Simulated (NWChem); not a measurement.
```
                      SMILES    formula  geometry optimised at
-  -------------------------  ---------  ---------------------
A    [OH][Sn]([F])([OH])[Br]  SnH2O2BrF          PBE0/def2-SVP
B           [SiH3][Te][SiH3]    Si2H6Te          PBE0/def2-SVP
C  [OH][Sn]([OH])([NH2])[OH]    SnNH5O3          PBE0/def2-SVP
D                     S[TeH]      H2TeS          PBE0/def2-SVP
```

**Question.** Rank by dipole moment, lowest first, as NWChem gives it at B3LYP/3-21G, non-relativistic. Flexible species stand in one conformer each, which need not be the lowest.

**Answer.** C (0.59 D), B (1.03 D), D (1.82 D), A (2.30 D)
